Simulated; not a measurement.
Reactions of CH₆BNOSi (`BN=C(O)[SiH3]`).

Gas-phase electronic energies from the program, PBE0-D4/def2-TZVP geometries. CBS: MP2 limit from def2 TZ/QZ plus the TZ coupled-cluster correction, frozen cores. This one scheme is used for every species, atoms too. Double bonds are as drawn, so ΔE can hold a change between cis and trans. DFT in def2-TZVPP. B3LYP here is the variant with VWN-RPA as its local correlation; programs differ in this. Open shells (•) are unrestricted, without spin–orbit coupling. Spin–orbit coupling would lower the free atoms: a little for B, C, O, Si. Elements past krypton have def2 core potentials. For Ge, In outer-core shells are correlated without core-valence functions, so the limit isn't a true one: a few kJ/mol of doubt a bond, and 10 to 20 or more in all where bonds break to atoms. Scalar relativity is left out up to krypton. One conformer a species, not always the lowest.

```
                                                                      reaction  CCSD(T)/CBS(def2) (kcal/mol)
  `B/N=C(/O)[SiH3]` + `C[SiH]([AlH2])Cl` → `C[Si]([AlH2])([SiH3])Cl` + `BN=CO`                          -3.7
                           `B/N=C(/O)[SiH3]` + CH₃NH₂ → `BNC` + `N=C(O)[SiH3]`                             ?
`B/N=C(/O)[SiH3]` + `[OH][In]([SH])[Cl]` → `[SiH3][O][In]([SH])[Cl]` + `BN=CO`                             ?
                                       `B/N=C(/O)[SiH3]` + H₂ → `BN=CO` + SiH₄                          -6.7
          `B/N=C(/O)[SiH3]` + `[CH3][Ge][OH]` → `[CH3][Ge][O][SiH3]` + `BN=CO`                         -25.5
                       `B/N=C(/O)[SiH3]` + `N=C=O` → `BN=C=O` + `N=C(O)[SiH3]`                          -0.6
                            `B/N=C(/O)[SiH3]` → B• + C• + 6 H• + N• + O• + Si•                         957.9
                         `B/N=C(/O)[SiH3]` + `BNC` → `BN(B)C` + `N=C(O)[SiH3]`                           2.3
                                        `B/N=C(/O)[SiH3]` → `BN=CO` + `[SiH2]`                          54.4
                       `B/N=C(/O)[SiH3]` + `CBCl` → `BB(C)Cl` + `N=C(O)[SiH3]`                             ?
```

(1) Fill in the missing values. (An estimate is asked.)

Largest T1 diagnostic: 0.018, for `N=C=O`.

Answers

(1) The calculation gave: `B/N=C(/O)[SiH3]` + CH₃NH₂ → `BNC` + `N=C(O)[SiH3]`: -11.9 kcal/mol; `B/N=C(/O)[SiH3]` + `[OH][In]([SH])[Cl]` → `[SiH3][O][In]([SH])[Cl]` + `BN=CO`: -26.2 kcal/mol; `B/N=C(/O)[SiH3]` + `CBCl` → `BB(C)Cl` + `N=C(O)[SiH3]`: +29.0 kcal/mol.

Wall times of runs on species here (2 to 13 atoms): PBE0-D4/def2-TZVPP single point (19 runs), 0.05 to 7 s each on 2 to 4 threads; CCSD(T)/def2-TZVPP single point (19 runs), 0.1 s to 15 min each on 2 to 4 threads, plus one NVIDIA H100 GPU for 5 of the runs; PBE0-D4/def2-TZVP relaxation (19 runs), 0.15 s to 5.1 min each on 2 to 4 threads, plus one NVIDIA H100 GPU for one of the runs; PBE0-D4/def2-TZVP vibrational analysis (16 runs), 0.15 s to 7.9 min each on 2 to 4 threads. They ran on various AMD EPYC, Arm Neoverse and Intel Xeon processors (where recorded). Some hosts and some GPUs were shared, and the program was a development build.
